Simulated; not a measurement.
PBE against PBE0 for [SbCl3]+, multiplicity 2. Each level is taken at its own relaxed geometries (where no basis is named, def2-TZVP with def2 ECPs; DFT functionals carry a dispersion term only where D3 is named).

The structure compared is the lowest at PBE0 among those that both levels reach and that pass the checks made (modes over 15 cm⁻¹, clear bonding, no singlet with degenerate open orbitals and, where defined, T1 under 0.022 for singlets or 0.03 for open shells and <S²> within 0.1 of the pure value). Its geometry at PBE0:

```xyz
4

Sb     0.0021    -0.1679     0.5872
Cl    -1.8047    -1.0020    -0.4919
Cl    -0.0501     2.0863     0.3850
Cl     1.8528    -0.9164    -0.4802
```
Charge +1, spin multiplicity 2.

```json
[
 {"quantity": "mean Cl–Sb bond (Å)", "PBE": "2.301", "PBE0": "2.264", "PBE − PBE0": "+0.038"},
 {"quantity": "highest mode (cm⁻¹)", "PBE": "374", "PBE0": "412", "PBE − PBE0": "-37"},
 {"quantity": "harmonic zero-point energy (kcal/mol)", "PBE": "2.04", "PBE0": "2.23", "PBE − PBE0": "-0.19"}
]
```

The ab initio and DFT runs are unrestricted. Only some starts were tried; other isomers or loose complexes may lie lower. Modes are matched by rank, not by symmetry. 

PBE0 is itself an approximate functional, so these are differences between two approximations. Differences are taken before rounding.
Like structures have the same bonds, angles within 12° and torsions within 30°; open shells and d-metal species must also agree within 0.045 Å and 12 % in the top mode, and such a diatomic may not be both longer by over 0.015 Å and stiffer by over 3 % at one level, to screen out the grossest mismatches of electronic state.
Spin–orbit coupling is left out, which matters for heavy atoms.
Bonds are judged by distance (1.2 times the sum of covalent radii, 1.32 for bridging hydrogen, 1.5 where pieces are held stiffly; atoms across a flat four-ring of two O, N, S or halogen bridges, and doubly bridged s-block atoms, are not joined).
